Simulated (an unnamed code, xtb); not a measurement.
One start, two levels: C4H7Cl (intended: SMILES CC/C=C\Cl), torsions set: C1-C2-C3-C4 = 120 deg, H6-C1-C2-C3 = 60 deg.

```xyz
12

C      0.2342    -0.0984     1.6101
C     -0.6419    -0.0678     0.3609
C      0.0605     0.6145    -0.7834
C      0.3302     0.0144    -1.9524
Cl    -0.0902    -1.6623    -2.2929
H      0.4936     0.9305     1.9354
H      1.1692    -0.6639     1.4094
H     -0.3140    -0.6006     2.4348
H     -0.8676    -1.1149     0.0653
H     -1.6088     0.4341     0.5805
H      0.3868     1.6409    -0.6426
H      0.8481     0.5734    -2.7252
```
Charge 0, spin multiplicity 1.

With GFN2-xTB as run in xtb the first stationary point (minimum) lies 0.110 eV below the start; the intended bonds are there; point group C1.

Question: What does PBE0-D3(BJ)/def2-TZVP, restricted as run in the unnamed code give from the same start?

Answer: The same connectivity: the first stationary point (minimum) lies 0.118 eV below the start; the intended bonds are there; point group C1.
Bonds (Å): C1–C2 1.525, C1–H6 1.093, C1–H7 1.092, C1–H8 1.092, C2–C3 1.488, C2–H9 1.092, C2–H10 1.096, C3–C4 1.324, C3–H11 1.088, C4–Cl5 1.726, C4–H12 1.081; angles (°): C2–C1–H6 111.3, C2–C1–H7 110.8, C2–C1–H8 110.9, H6–C1–H7 107.8, H6–C1–H8 107.9, H7–C1–H8 108.2, C1–C2–C3 112.1, C1–C2–H9 110.2, C1–C2–H10 109.2, C3–C2–H9 109.8, C3–C2–H10 108.7, H9–C2–H10 106.8, C2–C3–C4 127.6, C2–C3–H11 116.9 (the first ones only).  Bonds are judged by distance (1.2 times the sum of covalent radii, 1.32 for bridging hydrogen, 1.5 where pieces are held stiffly; atoms across a flat four-ring of two O, N, S or halogen bridges, and doubly bridged s-block atoms, are not joined).
